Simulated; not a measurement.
A set of 12 reactions (hydrolysis), with CCSD(T)/CBS values in kJ/mol:

| reaction | ΔE |
| --- | --- |
| `[CH3][Ga]([Cl])[Cl]` + H₂O → `[OH][Ga]([Cl])[Cl]` + CH₄ | -48.2 |
| `CO[Si@H](O)C[Si@@H](Cl)OC` + H₂O → `CO[SiH](O)Cl` + `CO[SiH](C)O` | -90.2 |
| `CC(=N)BCl` + H₂O → `OBCl` + `CC=N` | -134.8 |
| `N=C([SiH3])[SiH3]` + H₂O → `N=C(O)[SiH3]` + SiH₄ | -7.0 |
| `O[Si](Br)(Br)Br` + H₂O → `O[Si](O)(Br)Br` + HBr | -17.8 |
| `[CH3][AlH][SiH2][AlH2]` + H₂O → `O[SiH2][AlH2]` + `[CH3][AlH2]` | -43.9 |
| `CC(F)[SiH2]N` + H₂O → `N[SiH2]C(O)F` + CH₄ | 13.1 |
| `O=[C](O)[GaH2]` + H₂O → `[OH][GaH2]` + `O=CO` | -75.7 |
| `[F][Hf]12345678([Cl])([C@H]9[C@@H]1[C@@H]2[C@@H]3[C@H]94)[C@H]1[C@@H]5[C@@H]6[C@@H]7[C@H]18` + H₂O → `[OH][Hf]12345678([F])([C@H]9[C@@H]1[C@@H]2[C@@H]3[C@H]94)[C@H]1[C@@H]5[C@@H]6[C@@H]7[C@H]18` + HCl | 59.7 |
| `OC#CC[SiH3]` + H₂O → `OC#CO` + `C[SiH3]` | 91.9 |
| `CN(C)BN` + H₂O → `NBO` + `CNC` | -13.3 |
| `C=C(S)[CH2][GaH2]` + H₂O → `C=C(O)S` + `[CH3][GaH2]` | 51.3 |

Computed with an electronic-structure code on PBE0-D4/def2-TZVP structures; ΔE is electronic, products minus reactants. CBS: MP2 limit from def2 TZ/QZ plus the TZ coupled-cluster correction, frozen cores. This one scheme is used for every species. DFT in def2-TZVPP. B3LYP here is the variant with VWN-RPA as its local correlation; programs differ in this. Elements past krypton have def2 core potentials. For Br, Ga, Hf outer-core shells are correlated without core-valence functions, which leaves a few kJ/mol of doubt a bond. Scalar relativity is left out up to krypton. One conformer a species, not always the lowest. Close contacts that the SMILES don't draw, and that count in the energies: Ga···S 2.69 Å in `C=C(S)[CH2][GaH2]`.

(1) Give the mean, mean absolute and largest difference (level minus CCSD(T)/CBS, kJ/mol) for: PBE-D4, r2SCAN-D4, PBE0-D4, B3LYP-D4, ωB97M-V, B2PLYP, PBE, PBE0, SCS-MP2/def2-TZVPP, CCSD(T)/def2-TZVPP, HF/def2-QZVPP, HF/CBS(def2), MP2/CBS(def2), CCSD/CBS(def2). (An estimate is asked.)

The largest T1 diagnostic in the set is 0.017, for `O=[C](O)[GaH2]` (customary mark 0.02).

CCSD(T)/CBS is a level of theory with its own doubt, and the functionals carry their triple-zeta basis error, so these figures describe this set and don't rank the functionals.

Answers

(1) The program gave:
```
             level   mean  mean absolute  largest
            PBE-D4   -3.7            9.3     19.9
         r2SCAN-D4   -9.2            9.9    -20.2
           PBE0-D4   -2.8            6.4     14.0
          B3LYP-D4   -8.7            8.7    -15.7
           ωB97M-V   -8.0            8.0    -14.7
            B2PLYP  -11.8           11.8    -19.0
               PBE   -8.3           11.3    -22.0
              PBE0   -7.0            8.8    -18.3
SCS-MP2/def2-TZVPP   -6.7            6.7    -15.5
CCSD(T)/def2-TZVPP   -4.8            4.8     -8.7
     HF/def2-QZVPP  -20.9           20.9    -38.8
      HF/CBS(def2)  -20.9           20.9    -39.0
     MP2/CBS(def2)    3.0            4.6     10.0
    CCSD/CBS(def2)   -2.0            2.4     -5.3
```

Wall-clock times of runs on species here (2 to 24 atoms): PBE-D4/def2-TZVPP single point (36 runs), 0.25 to 15 s each on 2 to 11 threads, plus one NVIDIA H100 GPU for 4 of the runs; B3LYP-D4/def2-TZVPP single point (36 runs), 0.25 to 14 s each on 2 to 11 threads, plus one NVIDIA H100 GPU for 4 of the runs; B97M-V/def2-TZVPP single point (30 runs), 0.55 to 17 s each on 2 to 11 threads, plus one NVIDIA H100 GPU for 3 of the runs; wB97M-V/def2-TZVPP single point (36 runs), 0.55 to 31 s each on 2 to 11 threads, plus one NVIDIA H100 GPU for 4 of the runs; PBE0-D4/def2-TZVP relaxation (36 runs), 0.65 s to 2 min each on 2 to 11 threads, plus one NVIDIA H100 GPU for 5 of the runs; PBE0-D4/def2-TZVP vibrational analysis (27 runs), 0.8 s to 3.8 min each on 2 to 4 threads. They ran on various AMD EPYC, Arm Neoverse and Intel Xeon processors (where recorded). Some hosts and some GPUs were shared with other jobs. The program was a development build.
